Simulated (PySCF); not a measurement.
C2HCl2, doublet (typed; the unrestricted solution is spin-contaminated), at a GFN2-xTB geometry.

Input for PySCF:
```python
from pyscf import gto, scf

mol = gto.Mole()
mol.atom = '''
    Cl    1.835264   -0.193923    0.109834
    C     0.396709   -0.970670    0.111893
    C    -0.868701   -0.747284    0.027652
    Cl   -1.572809    0.888736   -0.162707
    H    -1.629780   -1.504093    0.061569
'''
mol.basis = '6-31g*'
mol.charge = 0
mol.spin = 1
mol.verbose = 4
mol.build()

mf = scf.UHF(mol)
mf.kernel()
```

**Question.** Predict the Mulliken (on the basis functions themselves) charges in atom order from HF/6-31G* run with PySCF.

**Answer.** Cl1 0.09, C2 -0.01, C3 -0.32, Cl4 -0.03, H5 0.26

**Question.** What <S^2> does HF/6-31G* give?

**Answer.** 0.944

**Question.** Give the HOMO energy at the level HF/6-31G*.

**Answer.** -10.50 eV

**Question.** Give the nuclear repulsion energy at the level HF/6-31G*.

**Answer.** 170.6021 Eh

**Question.** Predict the dipole moment from HF/6-31G*.

**Answer.** 1.39 D

**Question.** What is the computed number of basis functions (HF/6-31G*)?

**Answer.** 66

These values belong to the state on which the SCF converged, which isn't shown to be the lowest.
